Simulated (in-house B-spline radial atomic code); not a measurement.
**Response and correlation of Rf²⁺**

Closed shell [Rn] 5f14 7s2. Computed with a B-spline radial code for spherical atoms: Dirac-Hartree-Fock, relativistic RPA (time-dependent Dirac-Hartree-Fock) for the response and second-order many-body perturbation theory for correlation, no-pair Dirac-Coulomb Hamiltonian, finite nucleus.

Command:
```bash
python run_mb.py task.json out
```
Settings (nuclear radius in fm, box in bohr, cutoff in hartree):
```
basis_form          2
Z                   104
core_configuration  [Rn] 5f14 7s2
rms_radius          5.95324
mass_number         267
speed_of_light      137.036
box_radius          18.686
lmax                7
intervals           63
virtual_cutoff      270400.0
```

Run time, properties included: 28 s on 1 thread of Arm Neoverse V1 (shared host).

| multipole (bohr³, bohr⁵, bohr⁷) | uncoupled | coupled RPA |
| --- | --- | --- |
| dipole | 31.467 | 34.21 |
| quadrupole | 217.9 | 480.01 |
| octupole | 1924.4 | ? |

(1) What is the coupled octupole polarisability?

(2) Which subshells carry the dipole polarisability?

(3) What does the dipole shielding factor come to?

Dipole polarisability at imaginary frequency:

```tsv
u (Eh)	α(iu) (bohr³)
0	34.21
0.104	29.83
0.26	19.58
0.52	10.51
0.779	6.945
1.04	5.16
1.56	3.383
2.08	2.475
2.6	1.921
3.64	1.278
5.2	0.7977
7.79	0.4411
10.4	0.2782
15.6	0.1395
26	0.0557
52	0.0153
```

(4) What dispersion coefficients follow for two such ions (the dispersion part alone)?

Lowest J = 1 odd-parity excitations:

```tsv
energy (eV)	oscillator strength	leading channel	weight
3.8723	0.0867	7s1/2 → p1/2	0.912
7.8741	2.08	7s1/2 → p3/2	0.892
13.507	0.0114	7s1/2 → p1/2	0.98
14.422	0.0418	7s1/2 → p3/2	0.975
16.995	0.00893	7s1/2 → p1/2	0.989
17.483	0.00285	7s1/2 → p3/2	0.978
18.625	0.0657	5f7/2 → d5/2	0.733
19.684	0.0177	7s1/2 → p1/2	0.99
```

For an outer ns² shell RPA puts the lowest triplet far too low, and second order misses the ns²-np² near-degeneracy.

Second-order correlation energy by the highest angular momentum of the excited pair (hartree): s -0.05039, p -0.3742, d -1.107, f -1.877, g -2.67, h -0.8744, i -0.4069, k -0.201.

(5) What is the second-order correlation energy at the partial-wave limit?

## Answers

(1) 2562 atomic units, +33 % against the uncoupled value.

(2) 7s1/2 99.1 %, 6p3/2 1.1 %, 5f5/2 -0.1 %.

(3) The dipole shielding factor is 0.968, against the exact N/Z = 102/104 = 0.981 of the non-relativistic theorem.

(4) C6 = (3/π)∫α(iu)²du = 296.8 hartree·bohr⁶ and C8 = 12650 hartree·bohr⁸.

(5) The listed waves sum to -7.5614 hartree; extrapolating the increments as (l + 1/2)⁻⁴ gives -7.9722 hartree, -2.13 eV per electron.
